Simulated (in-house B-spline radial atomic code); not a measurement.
Whole-atom quantities along the 49-electron series, configuration [Kr] 4d10 4f3. Breit and QED terms are first order and not part of the total energy; the density at the nucleus is averaged over the nuclear charge. Computed with a B-spline radial code for spherical atoms: Dirac-Hartree-Fock, average of the configuration, finite nuclei.

For ions that NIST doesn't list, the configuration is carried over from the isoelectronic series.

```tsv
ion	Z	E/Z² (Eh)	Σ<r²> (bohr²)	n(0)/Z³ (bohr⁻³)	Lamb diamagnetic shielding (ppm)	repulsion over attraction	Breit energy (eV)	vacuum polarisation (eV)	Dirac less non-relativistic energy (Eh)
Bh58+	107	-3.4317	1.8477	15.37	16769.4	0.074563	1709.03	-565.9	-5007.35
Hs59+	108	-3.4502	1.7982	16.33	17093.9	0.073494	1771.1	-604.49	-5252.46
Mt60+	109	-3.4688	1.7505	17.215	17425.7	0.072438	1835.08	-645.1	-5507.39
Ds61+	110	?	?	?	?	?	?	?	?
Rg62+	111	-3.5073	1.6601	19.367	18122.1	0.070324	1969.83	-736.57	-6054.21
Cn63+	112	?	?	?	?	?	?	?	?
Fl65+	114	?	?	?	?	?	?	?	?
Mc66+	115	-3.5887	1.4973	24.76	19655.7	0.066122	2268.79	-965.15	-7307.22
Lv67+	116	-3.6101	1.46	26.346	20072.4	0.065076	2350.34	-1033.54	-7657.36
Ts68+	117	-3.632	1.4239	28.113	20505.3	0.064027	2435	-1107.76	-8024.5
Og69+	118	-3.6544	1.389	30.021	20954.6	0.062979	2522.87	-1187.91	-8409.02
```

Task: Fill in the row of Ds61+.

Result: E/Z² (Eh): -3.4879; Σ<r²> (bohr²): 1.7045; n(0)/Z³ (bohr⁻³): 18.21; Lamb diamagnetic shielding (ppm): 17767.9; repulsion over attraction: 0.071382; Breit energy (eV): 1901.27; vacuum polarisation (eV): -688.93; Dirac less non-relativistic energy (Eh): -5774.3.

Task: Fill in the row of Cn63+.

Result: E/Z² (Eh): -3.527; Σ<r²> (bohr²): 1.6173; n(0)/Z³ (bohr⁻³): 20.552; Lamb diamagnetic shielding (ppm): 18486.5; repulsion over attraction: 0.069272; Breit energy (eV): 2040.69; vacuum polarisation (eV): -787.44; Dirac less non-relativistic energy (Eh): -6346.4.

Task: Fill in the row of Fl65+.

Result: E/Z² (Eh): -3.5677; Σ<r²> (bohr²): 1.536; n(0)/Z³ (bohr⁻³): 23.213; Lamb diamagnetic shielding (ppm): 19252.1; repulsion over attraction: 0.067173; Breit energy (eV): 2190.01; vacuum polarisation (eV): -901.18; Dirac less non-relativistic energy (Eh): -6971.93.

Task: With what power of Z does the column «Dirac less non-relativistic energy (Eh)» change over this range?

Result: A fit of the logarithm of its size against log Z from Z = 107 to 118 has slope 5.30. An unscreened hydrogenic electron would give 4 at low Z; screening makes the apparent power larger near the neutral end, and relativity raises it again at high Z.

Timing: 22 timed runs behind this took 0.05 to 2.5 s of wall time each (median 0.34 s), on one thread (processor not recorded).
